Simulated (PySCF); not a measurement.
# Atomic charges by several schemes

1-cyclopropyl-4-methylbenzene, C10H12.
Z-matrix (Å and degrees, GFN2-xTB geometry), rows numbered from 1:
```
C 
C   1  1.4989
C   2  1.3888  1  121.05
C   3  1.3819  2  121.07  1   178.98
C   4  1.3914  3  120.86  2     0.03
C   5  1.4789  4  122.45  3   179.88
C   6  1.5068  5  121.15  4    35.82
C   7  1.4922  6   60.31  5  -110.21
C   5  1.3913  4  117.98  3    -0.08
C   9  1.3815  5  121.06  4     0.05
H   1  1.0909  2  110.03  3   -89.50
H   1  1.0878  2  111.01  3    29.98
H   1  1.0878  2  110.82  3   151.21
H   3  1.0814  2  119.46  1    -1.12
H   4  1.0801  3  119.02  2   179.94
H   6  1.0842  5  113.18  4  -179.61
H   7  1.0794  6  117.84  8   108.82
H   7  1.0797  6  117.92  8  -108.64
H   8  1.0798  6  117.94  7   108.64
H   8  1.0793  6  117.84  7  -108.78
H   9  1.0811  5  119.42  4   179.96
H  10  1.0810  2  119.50  1     1.09
```

Density: PBE0/pcSseg-1 (PySCF); schemes: Mulliken, IAO, Hirshfeld and ESP-fitted. Geometry: GFN2-xTB, one conformer, isolated molecule.

Task: Atoms with like bonding are taken together and averaged. At which atom do the 4 schemes differ most?

Result: At C2: from -0.332 (Mulliken) to +0.408 e (ESP-fitted), 0.740 e apart.

Task: Do the Mulliken, IAO, Hirshfeld and ESP-fitted schemes agree on where the charge is lowest?

Result: The schemes don't all agree: Mulliken C2 (-0.332); IAO C1 (-0.425); Hirshfeld C1 (-0.117); ESP-fitted C1 (-0.583).

Task: Which atoms carry the highest charge in the Mulliken, IAO, Hirshfeld and ESP-fitted schemes?

Result: The schemes don't all agree: Mulliken H17/H20 (+0.137); IAO H18/H19 (+0.151); Hirshfeld H18/H19 (+0.048); ESP-fitted C2 (+0.408).

Task: What partial charge does each atom carry?

Result: In e; atoms taken as equivalent share a row and are averaged (×n: the atom named and its like, n in all):

| atom | environment | Mulliken | IAO | Hirshfeld | ESP-fitted |
| --- | --- | --- | --- | --- | --- |
| C1 | benzylic-type carbon | -0.123 | -0.425 | -0.117 | -0.583 |
| C2 | substituted aromatic carbon | -0.332 | +0.008 | +0.003 | +0.408 |
| C3/C10 | aromatic CH carbon | -0.016 | -0.159 | -0.056 | -0.367 |
| C4/C9 | aromatic CH carbon | -0.050 | -0.162 | -0.056 | -0.140 |
| C5 | substituted aromatic carbon | -0.106 | +0.008 | +0.003 | +0.074 |
| C6 | benzylic-type carbon | -0.215 | -0.135 | -0.040 | -0.157 |
| C7/C8 | three-membered-ring carbon | -0.174 | -0.288 | -0.088 | -0.297 |
| H11/H12/H13 | methyl hydrogen | +0.123 | +0.149 | +0.045 | +0.156 |
| H14/H22 | aromatic hydrogen | +0.062 | +0.144 | +0.046 | +0.181 |
| H15/H21 | aromatic hydrogen | +0.068 | +0.142 | +0.046 | +0.159 |
| H16 | methine hydrogen | +0.091 | +0.143 | +0.047 | +0.154 |
| H17/H20 | methylene hydrogen | +0.137 | +0.147 | +0.045 | +0.131 |
| H18/H19 | methylene hydrogen | +0.131 | +0.151 | +0.048 | +0.152 |

Mean size of the charges over all atoms: ESP-fitted 0.214 e, IAO 0.161 e, Mulliken 0.114 e, Hirshfeld 0.051 e. Each set sums to the total charge, 0, to within 0.001 e. The Mulliken scheme counts on each atom the diagonal of the density matrix times the overlap matrix over that atom's basis functions. The Hirshfeld scheme weights the molecular density at each point by an atom's share of the summed free-atom densities.

Some averages cover members that differ in this geometry: C3/C10, ESP-fitted -0.398 to -0.336; C4/C9, ESP-fitted -0.170 to -0.110; C4/C9, Mulliken -0.077 to -0.023; H15/H21, ESP-fitted +0.141 to +0.176 e.

Task: Sum the charges by element.

Result: 
```
element  atoms  Mulliken     IAO  Hirshfeld  ESP-fitted
      C     10    -1.256  -1.759     -0.552      -1.867
      H     12    +1.256  +1.759     +0.552      +1.867
```

Task: How closely do the schemes follow one another over all atoms?

Result: Correlation coefficient and root-mean-square difference: IAO with Hirshfeld 1.00, 0.126 e; Hirshfeld with ESP-fitted 0.90, 0.196 e; IAO with ESP-fitted 0.90, 0.114 e; Mulliken with IAO 0.72, 0.126 e; Mulliken with Hirshfeld 0.71, 0.102 e; Mulliken with ESP-fitted 0.39, 0.229 e.

Task: How many electrons does the Mulliken scheme count on C4?

Result: Its own charge is -0.077 e, so Z − q = 6.077.

Time and hardware: the PBE0/pcSseg-1 NMR shielding run behind this (22 atoms in its input) took 73 s of wall time on one thread (processor not recorded).
